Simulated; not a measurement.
All-electron atom: Er I in [Xe] 4f12 6s2. All-electron calculation, scalar-relativistic Kohn-Sham, PBE, spin-polarised, spherical densities, point nucleus; open shells are filled with parallel spins first (spin-orbit coupling, left out, can overturn this in heavy ions). Program: a radial shooting solver on a logarithmic mesh with Libxc functionals.

Unscreened Slater integrals over Kohn-Sham orbitals (cm^-1). They are taken over the spin-up orbitals.

| integral | value |
|---|---|
| F0(4f,4f) | 254320 |
| F2(4f,4f) | 117290 |
| F4(4f,4f) | 72953 |
| F6(4f,4f) | 52313 |
| F0(4f,6s) | 64995 |
| G3(4f,6s) | 2052.4 |
| F0(4f,5p) | 159020 |
| F2(4f,5p) | 53740 |
| G2(4f,5p) | 29230 |
| G4(4f,5p) | 22069 |
| F0(6s,6s) | 49536 |
| F0(6s,5p) | 62640 |
| G1(6s,5p) | 4230.2 |
| F0(5p,5p) | 132700 |
| F2(5p,5p) | 70966 |

Derived for the open shells (J is the average intra-shell exchange parameter used in DFT+U). 4f: F4/F2 = 0.622, F6/F2 = 0.446, J = (286 F2 + 195 F4 + 250 F6)/6435 = 9456 cm^-1.

Timing: the calculation behind this took 0.55 s on one thread (processor not recorded).
